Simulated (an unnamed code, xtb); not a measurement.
One start, two levels: C2H10Si3 (intended: SMILES C1C[SiH2][SiH2][SiH2]1), bond C2-H9 stretched by 0.9 A.

```xyz
15

C     -0.3427    -1.4435     0.0059
C      1.0318    -0.9324     0.4536
Si     1.4551     0.6751    -0.4228
Si    -0.4995     1.7036    -0.4794
Si    -1.6322    -0.0844     0.1547
H     -0.6472    -2.3113     0.6274
H     -0.2906    -1.7669    -1.0555
H      1.8110    -1.6909     0.2309
H      1.0097    -0.5946     2.4357
H      1.8991     0.3886    -1.7946
H      2.4591     1.4431     0.3277
H     -0.8452     2.1196    -1.8464
H     -0.5884     2.7756     0.5226
H     -2.0355     0.0628     1.5606
H     -2.7844    -0.3445    -0.7203
```
Charge 0, spin multiplicity 1.

With GFN2-xTB (xtb) the first stationary point (minimum) lies 338.5 kJ/mol below the start; the intended bonds are there; point group C2.

Problem. What does PBE0-D3(BJ)/def2-TZVP, restricted as run in the unnamed code give from the same start?

Solution. The same connectivity: the first stationary point (minimum) lies 368.5 kJ/mol below the start; the intended bonds are there; point group very nearly C2 (strictly C1 as relaxed).
Distances (Å): C1–C2 1.536, C1–Si5 1.896, C1–H6 1.095, C1–H7 1.096, C2–Si3 1.896, C2–H8 1.095, C2–H9 1.096, Si3–Si4 2.346, Si3–H10 1.491, Si3–H11 1.489, Si4–Si5 2.347, Si4–H12 1.487, Si4–H13 1.487, Si5–H14 1.491 (the first ones only); angles (°): C2–C1–Si5 111.2, C2–C1–H6 111.3, C2–C1–H7 110.2, Si5–C1–H6 110.0, Si5–C1–H7 107.8, H6–C1–H7 106.3, C1–C2–Si3 111.1, C1–C2–H8 111.3, C1–C2–H9 110.2, Si3–C2–H8 110.0, Si3–C2–H9 107.8, H8–C2–H9 106.2, C2–Si3–Si4 100.9, C2–Si3–H10 109.4 (the first ones only). PBE0-D3(BJ): Another start of this set ends 50.2 kJ/mol lower at this level (C1[SiH2]C[SiH2][SiH2]1; Cs). Bonds are judged by distance (1.2 times the sum of covalent radii, 1.32 for bridging hydrogen, 1.5 where pieces are held stiffly; atoms across a flat four-ring of two O, N, S or halogen bridges, and doubly bridged s-block atoms, are not joined).
